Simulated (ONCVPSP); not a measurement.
Building the ONCV potential for uranium (U) (PBEsol, scalar-relativistic).

```json
{"Element": "U (Z = 92)", "Generator": "ONCVPSP 4.0.1", "Type": "optimised norm-conserving Vanderbilt (ONCV)", "Functional": "PBEsol", "Relativity": "scalar-relativistic", "Frozen core": "[Xe] 4f14 5d10", "Valence charge": "14", "Reference configuration": "5f3 6s2 6p6 6d1 7s2", "Partial waves": "6s+7s: rc 2.60 bohr, ncon 4, nbas 7, qcut 5.6 1/bohr, 2 projectors; 6p: rc 2.45 bohr, ncon 3, nbas 7, qcut 6.5 1/bohr, 2 projectors, debl 3 Ha; 6d: rc 4.00 bohr, ncon 4, nbas 9, qcut 4.7 1/bohr, 2 projectors, debl 3.4 Ha; 5f: rc 1.65 bohr, ncon 5, nbas 9, qcut 11.6 1/bohr, 2 projectors, debl 3.1 Ha", "Local potential": "polynomial inside 1.50 bohr (lpopt 4, dvloc0 6 Ha)", "Core correction": "none"}
```

All-electron outer shells of the reference configuration (PBEsol, scalar-relativistic, ld1.x):

```csv
shell,level (eV),outermost node (bohr),outermost maximum (bohr)
5d,-98.94,0.43,0.80
6s,-47.92,0.78,1.35
6p,-23.26,0.89,1.61
7s,-4.27,1.75,3.46
5f,-3.36,0.44,1.07
6d,-2.35,1.07,2.41
```

(1) Estimate the cutoffs (Ha) at which the residual kinetic energy of the hardest occupied pseudo-wave falls to 1 and 0.1 mHa per electron.

(2) Does the potential have ghost states?

(3) Which valence shell sets the plane-wave cutoff?

Answers

(1) 47 Ha and 54 Ha.

(2) No bound ghost flagged; no localised positive-energy state flagged.

(3) 5f: 47 Ha for 1 mHa per electron, against 12 Ha for 6p.

Its largest configuration-test error is -48 meV (5f4 6s2 6p6 6d0 7s1). 1 of 4 tests not solved or not reliable.

The ONCVPSP run behind this took 6.5 s of wall time on one thread (processor not recorded).
